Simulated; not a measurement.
Problem. Valence configurations of Sg I (all share [Rn]). Method: scalar-relativistic Kohn-Sham, PBE, spin-polarised, spherical densities, point nucleus; open shells are filled with parallel spins first (spin-orbit coupling, left out, can overturn this in heavy ions); computed with a radial shooting solver on a logarithmic mesh with Libxc functionals. Order these by energy: 5f13 6d6 7s1; 5f13.5 6d4 7s0.5 7p2; 5f12 6d8; 5f14 6d4 7p2; 5f14 6d3.5 7s2 7p0.5; 5f13 6d7; 5f14 6d4 7s2; 5f13 6d4 7s2 7p1; 5f13 6d5 7s1 7p1; 5f14 6d6.

Solution. From the lowest, in eV above it: 5f14 6d4 7s2 0.000; 5f14 6d3.5 7s2 7p0.5 1.623; 5f14 6d6 6.959; 5f14 6d4 7p2 10.886; 5f13.5 6d4 7s0.5 7p2 22.854; 5f13 6d6 7s1 29.754; 5f13 6d5 7s1 7p1 30.745; 5f13 6d4 7s2 7p1 31.411; 5f13 6d7 34.818; 5f12 6d8 66.639. NIST lists [Rn] 5f14 6d4 7s2 as the ground configuration; this level of theory agrees among the configurations tried. The energies are those of spherical high-spin densities, not of single terms.

Cost: 10 timed runs behind this needed 0.4 to 0.43 s of wall time each (median 0.42 s), on one thread (processor not recorded).
